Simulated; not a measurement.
Program: an electronic-structure code. Geometries: PBE0-D4/def2-TZVP. ΔE: electronic, gas phase. CCSD(T)/CBS adds triple-zeta CCSD(T) − MP2 to the extrapolated MP2 energy (def2 sets, frozen cores). Functionals use def2-TZVPP. B3LYP here is the variant with VWN-RPA as its local correlation; programs differ in this. For Ge outer-core shells are correlated without core-valence functions, which leaves a few kJ/mol of doubt a bond. Scalar relativity is left out up to krypton. One conformer a species, not always the lowest.

Consider the formal exchange of groups at the Si–Ge bond: `O[SiH](Cl)[GeH3]` + `C[SiH](O)O` → `O[SiH](O)C[SiH](O)Cl` + GeH₄.

`O[SiH](Cl)[GeH3]`:

Cartesian coordinates in Å:
```
O -1.735 0.566 1.004
Si -0.889 0.329 -0.379
Cl -0.475 2.133 -1.295
Ge 1.203 -0.745 -0.010
H -1.321 1.067 1.710
H -1.802 -0.422 -1.268
H 1.000 -2.151 0.578
H 2.032 0.085 0.986
H 1.987 -0.863 -1.326
```

`C[SiH](O)O`:

```xyz
10

C    -0.378    0.708    1.093
Si    0.290    0.041   -0.500
O     1.272   -1.209   -0.068
O    -0.895   -0.431   -1.541
H    -0.916   -0.067    1.647
H     0.434    1.068    1.729
H    -1.065    1.538    0.910
H     1.041    1.054   -1.283
H     1.762   -1.643   -0.768
H    -1.544   -1.059   -1.219
```

`O[SiH](O)C[SiH](O)Cl`:

Cartesian coordinates in Å:
```
O 1.076 -1.263 1.610
Si 0.480 0.226 1.293
O 1.471 1.104 0.289
C -1.127 0.166 0.358
Si -0.910 -0.300 -1.426
O 0.079 0.744 -2.185
Cl -0.104 -2.223 -1.437
H 1.029 -1.900 0.890
H 0.395 0.889 2.613
H 2.368 1.265 0.585
H -1.803 -0.538 0.853
H -1.595 1.157 0.385
H -2.158 -0.390 -2.208
H 0.798 1.063 -1.621
```

GeH₄:

```xyz
5

Ge    0.000    0.000    0.000
H     0.345   -0.937    1.164
H    -0.403   -0.832   -1.224
H     1.224    0.858   -0.345
H    -1.166    0.911    0.405
```

```csv
level,ΔE (kcal/mol),difference from CCSD(T)/CBS
PBE-D4,-5.9,1.5
r2SCAN-D4,-7.3,0.1
B3LYP-D4,-7.3,0.1
ωB97M-V,-8.9,-1.5
PBE,-3.8,3.6
PBE0,-4.9,2.5
B3LYP,-4.1,3.3
HF/def2-TZVPP,-5.3,2.1
SCS-MP2/def2-TZVPP,-7.9,-0.5
CCSD/def2-TZVPP,-7.4,0.0
CCSD(T)/def2-TZVPP,-8.0,-0.6
HF/def2-QZVPP,-5.3,2.1
MP2/def2-QZVPP,-8.5,-1.1
SCS-MP2/def2-QZVPP,-7.6,-0.2
MP2/CBS(def2),-8.2,-0.8
CCSD/CBS(def2),-6.7,0.7
CCSD(T)/CBS,-7.4,0
```

Largest T1 diagnostic among the species: 0.012.

The D4 term adds −3.3 kcal/mol with B3LYP and −1.8 kcal/mol with PBE0; it sums over pairs of atoms, weighted by their polarisabilities, and B3LYP, whose exchange is more repulsive, gets the larger term. From PBE to PBE0 (25 % exact exchange), in def2-TZVPP and without D4, ΔE moves by −1.2 kcal/mol.

CCSD(T)/CBS has its own doubt, a few kJ/mol and more with outer-core shells, so smaller differences from it don't rank the levels.

Wall-clock times of runs on species here (5 to 14 atoms): PBE-D4/def2-TZVPP single point (4 runs), 0.8 to 11 s each on 2 to 4 threads, plus one NVIDIA H100 GPU for one of the runs; r2SCAN-D4/def2-TZVPP single point (4 runs), 1.4 to 9.5 s each on 2 to 4 threads, plus one NVIDIA H100 GPU for one of the runs; B3LYP-D4/def2-TZVPP single point (4 runs), 0.95 to 14 s each on 2 to 4 threads, plus one NVIDIA H100 GPU for one of the runs; MP2/def2-QZVPP single point (3 runs), 15 to 19 s each on 2 to 4 threads, plus one NVIDIA H100 GPU for one of the runs; CCSD(T)/def2-QZVPP single point, 33 s on 2 threads; PBE0-D4/def2-TZVP vibrational analysis (2 runs), 17 s to 1.9 min each on 2 threads. They ran on AMD EPYC 7R13 or Arm Neoverse V1 (where recorded). Some hosts and some GPUs were shared, and the program was a development build.
